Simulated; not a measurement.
CH9FSi2, closed shell: a nudged elastic band.

The input file, in.yaml:

```yaml
crystal:
  periodic: [false, false, false]
  atoms:
    - {symbol: Si, position_ang: [-0.535865, -0.995460, 0.235598]}
    - {symbol: Si, position_ang: [-0.711286, 1.147250, 1.171803]}
    - {symbol: H, position_ang: [-1.883644, -1.618132, 0.369709]}
    - {symbol: H, position_ang: [0.413066, -1.782661, 1.069800]}
    - {symbol: C, position_ang: [0.006151, -0.948354, -1.554548]}
    - {symbol: H, position_ang: [1.950524, 1.219326, 0.412685]}
    - {symbol: F, position_ang: [2.594762, 0.824465, -0.127263]}
    - {symbol: H, position_ang: [-1.578368, 2.041797, 0.359049]}
    - {symbol: H, position_ang: [-1.229056, 1.102633, 2.564666]}
    - {symbol: H, position_ang: [0.620758, 1.835638, 1.257839]}
    - {symbol: H, position_ang: [0.045606, -1.960356, -1.963872]}
    - {symbol: H, position_ang: [-0.691716, -0.363634, -2.157594]}
    - {symbol: H, position_ang: [0.998968, -0.502410, -1.637772]}
basis:
  gaussian: {orbitals: def2-SVP}
hamiltonian: {xc: pbe0, dispersion: d4}
neb:
  images: 5
  climbing: true
  max_iterations: 30
  initial_path: idpp
  final_atoms:
    - {symbol: Si, position_ang: [0.691562, -1.566664, -0.003623]}
    - {symbol: Si, position_ang: [-0.742507, 2.013273, 1.254805]}
    - {symbol: H, position_ang: [-0.230578, -1.114371, 1.070109]}
    - {symbol: H, position_ang: [0.777255, -3.048993, 0.011263]}
    - {symbol: C, position_ang: [0.168406, -0.931154, -1.663260]}
    - {symbol: H, position_ang: [0.635637, 1.759147, 0.763110]}
    - {symbol: F, position_ang: [2.149900, -1.001583, 0.351851]}
    - {symbol: H, position_ang: [-1.718595, 1.427335, 0.300193]}
    - {symbol: H, position_ang: [-0.920629, 1.392392, 2.590639]}
    - {symbol: H, position_ang: [-0.970650, 3.477623, 1.350063]}
    - {symbol: H, position_ang: [-0.830749, -1.303020, -1.907416]}
    - {symbol: H, position_ang: [0.135549, 0.160330, -1.673150]}
```

Run by:

```bash
dft run in.yaml --threads 8 --pin off --events-out ev --progress --plain --max-ram 19148MiB
```

Output of the program:

```
Error: invalid value for `neb.final_atoms`: lists 12 atoms but crystal.atoms has 13 — the final endpoint must contain the same atoms in the same order
```

Hardware: 8 CPU threads of an Arm Neoverse V1, shared host. Wall time 0.05 s; peak host memory 0.61 GiB.


The program refused the input. The final structure lists one atom fewer than the first.